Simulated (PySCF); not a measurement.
Isomers of C3H7FSi. Method: PySCF, TDDFT CAM-B3LYP/def2-SVPD, vertical, gas phase, core orbitals frozen in the response. Geometries: PBE0-D3(BJ)/def2-SVP; one conformer of each isolated species. Triplets are in the Tamm–Dancoff approximation. 'Strongest' means the level of largest summed f among the lowest 10 singlets; it needn't be the same kind of state in each.

**Question.** Rank by computed energy of the strongest computed level, highest first.
A. `[C@@H]1([SiH2][C@H]1C)F`
B. `C=C[SiH2]CF`
C. `C[C@@H]1[SiH2][C@H]1F`
D. `F[C@@H]1C[C@@H]1[SiH3]`
E. `C/C([SiH3])=C/F`

**Answer.** D (8.86 eV), B (7.09 eV), E (6.70 eV), C (6.37 eV), A (6.24 eV).

```tsv
SMILES	strongest (eV)	first f ≥ 0.01 (nm)	f (S1)	f (strongest)	HOMO (eV)	S1 mainly
F[C@@H]1C[C@@H]1[SiH3]	8.86	149	0.008	0.08	-9.74	H→L (74%)
C=C[SiH2]CF	7.09	175	0.007	0.43	-9.30	H-1→L (50%)
C/C([SiH3])=C/F	6.70	185	0.245	0.25	-8.72	H→L (97%)
C[C@@H]1[SiH2][C@H]1F	6.37	198	0.090	0.11	-8.22	H→L (59%)
C[C@@H]1[SiH2][C@@H]1F	6.24	199	0.002	0.19	-8.11	H→L+1 (63%)
```

H and L stand for HOMO and LUMO.

Cost: 5 timed runs behind this (TDDFT CAM-B3LYP/def2-SVPD; inputs of 12 atoms) needed 32 s to 2 min of wall time each (median 45 s), on one thread (processor not recorded).
